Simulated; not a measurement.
Program: an electronic-structure code. Geometries: PBE0-D4/def2-TZVP. ΔE: electronic, gas phase. CCSD(T)/CBS is the MP2 limit (def2-TZVPP, def2-QZVPP) plus CCSD(T) − MP2 in def2-TZVPP, frozen cores. This one scheme is used for every species. DFT in def2-TZVPP. B3LYP here is the variant with VWN-RPA as its local correlation; programs differ in this. def2 core potentials past Kr. For Ge, Te outer-core shells are correlated without core-valence functions, which leaves a few kJ/mol of doubt a bond. Scalar relativity is left out up to krypton. Each species was taken in one conformer, which may not be the lowest.

Consider the formal exchange of groups at a Te–Ge bond: `C[Te][GeH3]` + `C=N` → `C[Te]C=N` + GeH₄.

CCSD(T)/CBS gives +82.6 kJ/mol.

**Question.** Another level gave +73.2 kJ/mol. Which?
A. CCSD/def2-TZVPP
B. B3LYP/def2-TZVPP
C. r2SCAN-D4/def2-TZVPP
D. HF/def2-TZVPP

**Answer.** C. r2SCAN-D4 73.2, B3LYP 77.8, HF/def2-TZVPP 97.7, CCSD/def2-TZVPP 84.1 kJ/mol.

Largest T1 diagnostic among the species: 0.012.

From PBE to PBE0 (25 % exact exchange), in def2-TZVPP and without D4, ΔE moves by +9.7 kJ/mol. In def2-TZVPP, CCSD(T) changes the Hartree–Fock value by −17.1 kJ/mol (the triples alone add −3.6 kJ/mol) and MP2 changes it by −16.1 kJ/mol.

CCSD(T)/CBS has its own doubt, a few kJ/mol and more with outer-core shells, so smaller differences from it don't rank the levels.

Wall-clock times of runs on species here (5 to 9 atoms): PBE0-D4/def2-TZVPP single point (4 runs), 0.7 to 2.5 s each; CCSD(T)/def2-TZVPP single point (4 runs), 2.5 s to 2.1 min each. They ran on 2 to 4 threads of Arm Neoverse V2 (where recorded). Some hosts were shared, and the program was a development build.
